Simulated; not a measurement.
Born–Oppenheimer molecular dynamics of C4H12FGa (18 atoms, charge 0, multiplicity 1). It starts at the highest image of a converged band. Of that band: Neighbouring images differ by up to 1.4 eV, so the band resolves the path poorly. A vibrational analysis at the climbing image gives one clearly imaginary mode, 536i cm⁻¹: a first-order saddle point.

Level of theory: RKS PBE/def2-SVP.

```
ensemble                      : NVE (velocity Verlet)
time step                     : 0.5 fs
steps asked                   : 200
starting velocities drawn for : 300 K
seed                          : 10031
```

Frames 2.5 fs apart, positions in Å, forces in eV/Å.

Velocities at 10 fs (Å/ps):

```
Ga 0.80 0.87 0.76
C -2.43 1.87 1.82
H 7.57 20.58 -16.48
H 4.84 -1.00 -2.06
C 3.01 -3.05 -0.50
H 7.12 7.39 8.76
H -13.05 2.53 1.98
H 18.30 -7.93 -16.30
C -2.36 1.79 -0.50
H 13.86 -11.83 25.05
H -13.03 9.42 6.00
H -3.77 -0.52 -10.20
C -2.86 -6.36 -5.37
H -2.47 -4.00 2.07
H -10.32 8.05 -0.55
H 9.23 11.17 17.67
F -0.56 -0.35 -0.08
H -7.96 -18.64 -12.60
```

```xyz
18
Properties=species:S:1:pos:R:3:forces:R:3 time_fs=10 energy_less_start_eV=0.307 T=152
Ga -0.162 -0.161 -0.021 -2.15 -0.32 -0.21
C -0.261 0.221 2.126 0.26 -0.31 -0.34
H -1.071 0.971 2.041 -0.22 0.14 -0.37
H -0.750 -0.435 2.888 0.32 -0.25 -0.05
C 0.982 0.955 2.634 0.01 -0.06 0.02
H 0.727 1.545 3.518 0.09 0.20 0.68
H 1.896 0.345 2.859 -0.46 0.04 -0.15
H 1.252 1.709 1.882 0.39 0.20 -0.24
C 1.372 0.617 -0.881 0.89 0.14 -0.03
H 1.744 0.151 -1.827 -0.14 -0.13 0.48
H 1.278 1.693 -1.097 -0.26 0.28 0.03
H 2.110 0.541 -0.054 0.44 -0.02 -0.43
C -2.018 -0.562 -0.797 0.61 -0.82 -0.80
H -2.662 -1.202 -0.166 0.11 0.01 0.29
H -2.593 0.344 -1.020 -0.11 0.54 0.05
H -1.970 -1.112 -1.801 0.24 0.46 0.82
F 0.429 -2.010 0.853 0.12 0.08 0.19
H 0.183 -1.226 1.537 -0.15 -0.18 0.05
18
Properties=species:S:1:pos:R:3:forces:R:3 time_fs=12.5 energy_less_start_eV=0.306 T=153
Ga -0.161 -0.159 -0.020 -2.27 -0.17 -0.13
C -0.267 0.225 2.129 0.12 0.46 -0.81
H -1.055 1.021 1.992 0.11 -0.46 -0.02
H -0.731 -0.445 2.882 0.03 -0.18 0.05
C 0.989 0.949 2.632 -0.83 1.54 -0.01
H 0.750 1.564 3.550 0.27 -0.30 -0.37
H 1.859 0.345 2.862 0.54 -0.70 0.12
H 1.306 1.690 1.841 0.01 -0.32 0.51
C 1.368 0.623 -0.882 0.42 0.82 0.35
H 1.775 0.117 -1.760 -0.06 -0.22 -0.49
H 1.239 1.718 -1.081 -0.03 -0.41 -0.06
H 2.116 0.540 -0.086 0.60 0.12 0.16
C -2.024 -0.579 -0.811 -0.03 1.28 1.38
H -2.664 -1.211 -0.154 0.24 0.12 0.05
H -2.615 0.369 -1.018 0.51 -0.51 0.22
H -1.940 -1.081 -1.751 0.24 -0.70 -1.30
F 0.428 -2.011 0.853 0.26 -0.56 -0.18
H 0.159 -1.274 1.511 -0.14 0.19 0.53
18
Properties=species:S:1:pos:R:3:forces:R:3 time_fs=15 energy_less_start_eV=0.314 T=149
Ga -0.162 -0.157 -0.018 -2.14 -0.18 0.00
C -0.271 0.232 2.128 0.27 0.60 -0.92
H -1.035 1.046 1.941 0.01 -0.64 0.28
H -0.709 -0.464 2.879 -0.13 0.09 -0.02
C 0.992 0.949 2.631 -0.31 1.10 0.15
H 0.787 1.568 3.564 0.19 -0.35 -0.63
H 1.848 0.309 2.871 0.24 -0.49 0.06
H 1.361 1.655 1.828 -0.15 -0.25 0.59
C 1.366 0.632 -0.882 0.77 0.40 0.61
H 1.801 0.071 -1.717 -0.28 0.07 -0.65
H 1.199 1.722 -1.070 0.15 -0.43 -0.26
H 2.156 0.547 -0.111 0.19 0.28 0.17
C -2.030 -0.590 -0.819 0.27 1.32 1.32
H -2.652 -1.214 -0.139 0.21 0.03 -0.10
H -2.611 0.369 -1.004 0.48 -0.59 0.10
H -1.897 -1.084 -1.765 0.05 -0.57 -0.99
F 0.427 -2.014 0.852 0.27 -0.75 -0.25
H 0.127 -1.312 1.516 -0.08 0.35 0.55
18
Properties=species:S:1:pos:R:3:forces:R:3 time_fs=17.5 energy_less_start_eV=0.334 T=139
Ga -0.164 -0.155 -0.016 -1.83 -0.35 0.10
C -0.275 0.241 2.123 0.76 0.02 -0.65
H -1.016 1.036 1.905 -0.53 -0.19 0.33
H -0.695 -0.477 2.875 -0.17 0.37 -0.13
C 0.994 0.955 2.631 0.66 -1.00 0.23
H 0.835 1.554 3.546 -0.11 0.17 0.10
H 1.848 0.246 2.882 -0.66 0.32 -0.18
H 1.409 1.607 1.847 0.04 0.31 -0.06
C 1.369 0.643 -0.878 1.52 -0.86 0.55
H 1.809 0.031 -1.710 -0.65 0.61 -0.15
H 1.166 1.704 -1.075 0.17 0.21 -0.49
H 2.205 0.570 -0.128 -0.38 0.37 -0.11
C -2.034 -0.594 -0.821 1.59 -0.46 -0.50
H -2.628 -1.216 -0.129 0.02 -0.22 -0.05
H -2.581 0.339 -0.985 -0.21 0.41 -0.21
H -1.852 -1.118 -1.830 -0.41 0.49 1.09
F 0.428 -2.019 0.851 -0.01 -0.28 0.21
H 0.091 -1.332 1.549 0.20 0.10 -0.08
18
Properties=species:S:1:pos:R:3:forces:R:3 time_fs=20 energy_less_start_eV=0.344 T=135
Ga -0.169 -0.154 -0.015 -1.45 -0.41 0.16
C -0.274 0.250 2.115 0.97 -0.23 -0.51
H -1.028 1.014 1.889 -0.75 0.16 0.30
H -0.691 -0.470 2.863 -0.20 0.34 -0.04
C 0.999 0.956 2.631 0.66 -1.83 -0.07
H 0.876 1.549 3.533 -0.31 0.50 0.63
H 1.813 0.198 2.884 -0.61 0.46 -0.16
H 1.459 1.576 1.863 0.12 0.52 -0.40
C 1.378 0.649 -0.872 1.22 -0.91 0.33
H 1.781 0.025 -1.714 -0.56 0.60 -0.06
H 1.144 1.694 -1.108 0.17 0.27 -0.46
H 2.236 0.614 -0.150 -0.36 0.30 -0.04
C -2.030 -0.601 -0.825 1.96 -0.84 -0.59
H -2.603 -1.229 -0.123 -0.05 -0.22 -0.08
H -2.562 0.331 -0.977 -0.46 0.69 -0.29
H -1.829 -1.127 -1.839 -0.52 0.60 1.29
F 0.428 -2.025 0.851 -0.25 0.08 0.60
H 0.067 -1.345 1.579 0.42 -0.08 -0.60
18
Properties=species:S:1:pos:R:3:forces:R:3 time_fs=22.5 energy_less_start_eV=0.166 T=220
Ga -0.174 -0.153 -0.013 -1.11 -0.18 0.17
C -0.270 0.259 2.104 0.27 0.35 -0.69
H -1.080 0.998 1.891 -0.10 -0.08 0.35
H -0.699 -0.444 2.850 -0.16 0.05 0.12
C 1.007 0.948 2.631 0.02 -0.15 -0.19
H 0.901 1.570 3.550 -0.26 -0.04 -0.11
H 1.746 0.173 2.877 0.33 -0.24 0.16
H 1.513 1.573 1.860 -0.26 0.02 0.11
C 1.393 0.652 -0.864 -0.08 0.26 -0.01
H 1.722 0.051 -1.725 -0.08 0.05 -0.41
H 1.133 1.698 -1.166 0.23 -0.34 -0.09
H 2.247 0.675 -0.172 0.18 0.14 0.27
C -2.018 -0.611 -0.831 0.85 0.95 1.13
H -2.580 -1.254 -0.122 0.01 0.05 -0.21
H -2.565 0.356 -0.985 0.11 -0.43 -0.04
H -1.836 -1.105 -1.782 -0.13 -0.34 -0.61
F 0.428 -2.030 0.852 -0.23 0.01 0.56
H 0.066 -1.362 1.575 0.40 -0.07 -0.52
18
Properties=species:S:1:pos:R:3:forces:R:3 time_fs=25 energy_less_start_eV=0.212 T=198
Ga -0.181 -0.152 -0.011 -0.77 0.21 0.13
C -0.263 0.270 2.090 -0.60 0.65 -0.63
H -1.138 0.978 1.914 0.58 -0.17 0.27
H -0.715 -0.415 2.843 0.06 -0.15 0.05
C 1.015 0.940 2.631 -0.34 0.96 -0.10
H 0.910 1.588 3.562 -0.18 -0.51 -0.66
H 1.697 0.136 2.880 0.78 -0.50 0.32
H 1.554 1.571 1.862 -0.46 -0.33 0.41
C 1.409 0.656 -0.856 -0.74 0.67 -0.40
H 1.657 0.082 -1.757 0.31 -0.26 -0.25
H 1.134 1.684 -1.230 0.14 -0.40 0.27
H 2.267 0.745 -0.182 0.31 -0.07 0.15
C -2.000 -0.617 -0.832 0.27 1.69 1.91
H -2.557 -1.278 -0.133 -0.02 0.17 -0.14
H -2.565 0.359 -0.996 0.33 -0.84 0.13
H -1.850 -1.103 -1.758 0.13 -0.85 -1.67
F 0.427 -2.036 0.855 0.06 -0.49 0.04
H 0.088 -1.382 1.544 0.12 0.23 0.17
18
Properties=species:S:1:pos:R:3:forces:R:3 time_fs=27.5 energy_less_start_eV=0.195 T=206
Ga -0.188 -0.151 -0.008 -0.36 0.50 0.07
C -0.260 0.283 2.072 -0.79 0.20 -0.17
H -1.165 0.951 1.951 0.56 0.24 0.03
H -0.728 -0.394 2.838 0.34 -0.20 -0.16
C 1.022 0.935 2.630 0.00 -0.41 0.15
H 0.908 1.580 3.540 -0.19 -0.29 -0.20
H 1.688 0.076 2.899 0.11 0.50 0.04
H 1.569 1.553 1.885 -0.13 -0.10 -0.02
C 1.421 0.663 -0.850 -0.44 0.04 -0.72
H 1.609 0.099 -1.800 0.49 -0.14 0.53
H 1.143 1.650 -1.279 -0.10 0.23 0.32
H 2.302 0.810 -0.184 -0.15 -0.33 -0.36
C -1.981 -0.615 -0.824 0.84 -0.27 -0.48
H -2.536 -1.292 -0.151 -0.14 0.06 0.09
H -2.548 0.318 -1.001 -0.15 0.02 0.04
H -1.860 -1.141 -1.815 -0.05 0.33 0.51
F 0.426 -2.043 0.858 0.29 -0.88 -0.41
H 0.118 -1.388 1.522 -0.13 0.51 0.74
18
Properties=species:S:1:pos:R:3:forces:R:3 time_fs=30 energy_less_start_eV=0.335 T=140
Ga -0.195 -0.149 -0.006 0.13 0.57 0.03
C -0.260 0.297 2.054 -0.23 -0.44 0.26
H -1.160 0.938 1.991 0.05 0.76 -0.19
H -0.721 -0.384 2.824 0.40 -0.27 -0.21
C 1.028 0.929 2.629 -0.05 -1.74 -0.04
H 0.895 1.556 3.508 -0.26 0.29 0.67
H 1.688 0.042 2.922 -0.25 0.99 -0.15
H 1.578 1.529 1.906 0.30 0.27 -0.53
C 1.430 0.670 -0.848 -0.44 -0.33 -0.82
H 1.590 0.107 -1.815 0.60 -0.15 0.80
H 1.147 1.628 -1.310 -0.26 0.64 0.28
H 2.330 0.857 -0.205 -0.32 -0.47 -0.45
C -1.958 -0.614 -0.819 0.88 -1.55 -1.47
H -2.522 -1.302 -0.164 -0.10 0.04 0.17
H -2.540 0.279 -1.003 -0.56 0.78 -0.07
H -1.870 -1.165 -1.850 0.04 0.82 1.44
F 0.426 -2.053 0.860 0.06 -0.24 0.11
H 0.142 -1.368 1.539 0.01 0.04 0.19
18
Properties=species:S:1:pos:R:3:forces:R:3 time_fs=32.5 energy_less_start_eV=0.208 T=200
Ga -0.203 -0.147 -0.004 0.60 0.61 0.02
C -0.262 0.309 2.037 0.10 -0.51 0.41
H -1.149 0.968 2.020 0.01 0.65 -0.23
H -0.693 -0.392 2.799 0.19 -0.34 -0.10
C 1.034 0.914 2.628 -0.40 -0.52 -0.30
H 0.867 1.546 3.510 -0.12 0.18 0.37
H 1.677 0.062 2.937 0.19 0.24 0.02
H 1.601 1.518 1.901 0.07 0.07 -0.16
C 1.437 0.676 -0.850 -1.11 0.15 -0.82
H 1.607 0.106 -1.786 0.59 -0.38 0.23
H 1.137 1.640 -1.323 -0.13 0.21 0.41
H 2.341 0.876 -0.251 0.07 -0.35 0.02
C -1.931 -0.620 -0.820 -0.43 -0.39 -0.56
H -2.514 -1.308 -0.168 0.08 0.17 0.11
H -2.560 0.277 -1.008 0.06 0.05 0.15
H -1.878 -1.144 -1.808 0.27 0.19 0.26
F 0.427 -2.064 0.862 -0.15 0.51 0.73
H 0.166 -1.345 1.566 0.12 -0.53 -0.53
18
Properties=species:S:1:pos:R:3:forces:R:3 time_fs=35 energy_less_start_eV=0.247 T=182
Ga -0.210 -0.145 -0.002 0.98 0.79 0.03
C -0.263 0.319 2.022 -0.07 -0.10 0.45
H -1.136 1.033 2.035 0.45 -0.03 -0.16
H -0.653 -0.418 2.766 -0.11 -0.23 -0.07
C 1.038 0.898 2.626 -0.79 1.42 -0.29
H 0.832 1.544 3.531 0.17 -0.30 -0.50
H 1.679 0.094 2.954 0.72 -0.73 0.29
H 1.627 1.511 1.886 -0.33 -0.24 0.40
C 1.439 0.682 -0.856 -1.42 0.45 -0.65
H 1.657 0.082 -1.744 0.37 -0.41 -0.35
H 1.119 1.664 -1.312 0.07 -0.30 0.36
H 2.356 0.875 -0.295 0.27 -0.15 0.46
C -1.906 -0.628 -0.823 -1.50 1.21 1.28
H -2.501 -1.306 -0.165 0.18 0.17 0.07
H -2.576 0.279 -1.004 0.64 -0.56 0.28
H -1.870 -1.115 -1.758 0.40 -0.91 -1.82
F 0.426 -2.073 0.867 -0.09 0.56 0.76
H 0.196 -1.353 1.565 0.07 -0.64 -0.56
18
Properties=species:S:1:pos:R:3:forces:R:3 time_fs=37.5 energy_less_start_eV=0.160 T=223
Ga -0.216 -0.141 0.001 1.28 1.06 0.04
C -0.265 0.329 2.009 0.00 -0.05 0.48
H -1.097 1.098 2.041 0.44 -0.44 -0.05
H -0.620 -0.457 2.729 -0.32 0.09 -0.17
C 1.039 0.887 2.623 -0.22 0.77 0.18
H 0.807 1.527 3.527 0.28 -0.24 -0.52
H 1.716 0.091 2.984 0.04 -0.18 -0.05
H 1.636 1.492 1.893 -0.25 -0.07 0.30
C 1.434 0.691 -0.865 -0.42 -0.37 -0.43
H 1.728 0.037 -1.718 -0.14 0.20 -0.10
H 1.104 1.673 -1.282 0.12 -0.18 -0.04
H 2.382 0.864 -0.315 -0.31 -0.07 0.41
C -1.888 -0.631 -0.821 -1.26 0.20 -0.16
H -2.478 -1.294 -0.157 0.08 -0.09 0.13
H -2.559 0.254 -0.985 0.35 -0.08 0.10
H -1.840 -1.130 -1.795 0.25 -0.21 -0.39
F 0.426 -2.080 0.873 0.22 -0.39 -0.14
H 0.230 -1.394 1.535 -0.14 0.08 0.43
```

Of the whole run (100 fs, mean temperature of the second half 189 K): The conserved energy stayed within 0.2 meV per atom of its start (net change 0.14 meV per atom), so the integration is sound. A run of 0.1 ps of so small a system gives no equilibrium averages. The orbitals stay closed-shell, which can raise the energy where a bond breaks towards radicals; this wasn't checked here.

Time of the run: 6.4 min on 4 threads of Arm Neoverse V2 (shared host), peak memory 0.25 GiB.
